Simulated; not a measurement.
Question: Spin polarisation of the 2p1 shell in N2+. Start: [He] 2s2 2p(up 0.5, down 0.5); electrons of 2p are moved from spin down to spin up, other shells keep equal spins. All-electron calculation, scalar-relativistic Kohn-Sham, PBE, spin-polarised, spherical densities, finite nucleus; Fermi nuclear charge, rms radius of each element as measured or else 0.836 A^(1/3) + 0.57 fm. Program: a radial shooting solver on a logarithmic mesh with Libxc functionals. Estimate the energy gained and the exchange splitting at a moment of 1 Bohr magnetons.

Answer: At moment 1 the spin-polarisation energy is -0.585 eV and the 2p exchange splitting 2.350 eV, that is 2.350 eV per Bohr magneton; E = -I m^2/4 would give I = 2.341 eV.

Of two timed runs behind this, the shorter took 0.09 s of wall time and the longer 0.12 s, on one thread (processor not recorded).
